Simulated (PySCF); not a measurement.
The vertical singlet excitations below were computed for one of the candidates. The calculation used TDDFT PBE0/def2-SVPD, vertical, gas phase, core orbitals frozen in the response (PySCF 2.14.0, density-fitted response routines). Geometries: GFN2-xTB, one conformer each.

```csv
state,ν̃ (cm⁻¹),f,"main configurations (H = HOMO, L = LUMO)"
S1,34730,0.0022,H→L (96%)
S2,44020,0.161,"H-1→L (64%), H-2→L (34%)"
S3,48150,0.360,"H-2→L (59%), H-1→L (30%)"
S4,52920,0.018,"H→L+1 (60%), H-1→L+1 (30%)"
S5,53000,0.054,"H-1→L+1 (40%), H→L+1 (33%), H-2→L+1 (8%)"
S6,53830,0.0011,H-3→L (86%)
```

Triplets computed (Tamm–Dancoff): 3.39, 3.57 eV.

Question: Which structure fits? All have the formula C7H8N2.
A. `C#Cc1c(C)cnn1C`
B. `CCC1=CC=C(C#N)N1`
C. `C#CC/N=C(/C)CC#N`
D. `[H]/N=C\C=C/[C@H](C#N)C=C`

Answer: D. Its S1, at 4.31 eV, is the lowest among the candidates; the nearest of the others has S1 at 4.84 eV. S1 is HOMO→LUMO (96%). Löwdin shares by element: HOMO nitrogen 61% or more, carbon 21% or more, hydrogen 8% or more; LUMO carbon 55% or more, nitrogen 22% or more (atoms not listed hold the other 22%). At the same level the other candidates give, for their lowest levels:
- `CCc1ccc(C#N)[nH]1`: 5.40 eV (f 0.417); 5.54 eV (f 0.032); 6.02 eV (f 0.002); 6.21 eV (f 0.021); 6.63 eV (f 0.031); T1 3.60 eV; HOMO -6.58, LUMO -0.68 eV
- `C#Cc1c(C)cnn1C`: 5.43 eV (f 0.268); 5.59 eV (f 0.000); 5.65 eV (f 0.086); 5.87 eV (f 0.001); 6.31 eV (f 0.005); T1 3.70 eV; HOMO -6.64, LUMO -0.59 eV
- `C#CC/N=C(/C)CC#N`: 4.84 eV (f 0.001); 6.24 eV (f 0.002); 6.47 eV (f 0.036); 6.68 eV (f 0.010); 6.73 eV (f 0.007); T1 4.10 eV; HOMO -7.41, LUMO -0.77 eV

Conformer computed: `[H]/[N:9]=[CH:8]\[CH:7]=[CH:6]/[C@@H:3]([CH:2]=[CH2:1])[C:4]#[N:5]`: C1–C2–C3–C4 122°, C2–C3–C6–C7 104°, C6–C7–C8–N9 -178°.

Time and hardware: 4 timed runs behind this (TDDFT PBE0/def2-SVPD; inputs of 17 atoms) needed 33 to 59 s of wall time each, on one thread of various Arm Neoverse and Intel Xeon processors. The hosts were shared with other jobs.
